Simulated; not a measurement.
The numbers below are computed, except where a source is named.
Task: Ionisation of neutral seaborgium, [Rn] 5f14 6d4 7s2, to Sg+, [Rn] 5f14 6d3 7s2, under several functionals. Scalar-relativistic Kohn-Sham, spin-polarised, spherical densities, point nucleus; open shells are filled with parallel spins first (spin-orbit coupling, left out, can overturn this in heavy ions); a radial shooting solver on a logarithmic mesh with Libxc functionals. The NIST Atomic Spectra Database gives 7.8 eV (semi-empirical). Rank these functionals by the error of their Delta-SCF ionisation energy: exchange-only PBE; PBE; XLYP; LDA (Slater exchange, Perdew-Zunger correlation); RPBE; exchange-only B88; Wu-Cohen GGA; revPBE; OLYP.

Result: From best to worst: exchange-only B88 7.590 eV (-0.210); exchange-only PBE 7.582 eV (-0.218); XLYP 8.061 eV (+0.261); OLYP 8.237 eV (+0.437); revPBE 8.287 eV (+0.487); RPBE 8.291 eV (+0.491); PBE 8.318 eV (+0.518); Wu-Cohen GGA 8.350 eV (+0.550); LDA (Slater exchange, Perdew-Zunger correlation) 8.438 eV (+0.638). Open shells are spherical and high-spin; term and fine-structure splittings are not resolved. Spin-orbit splitting is averaged out at the scalar-relativistic level.

Run times: 18 timed runs behind this took 0.38 to 0.44 s of wall time each (median 0.41 s), on one thread (processor not recorded).
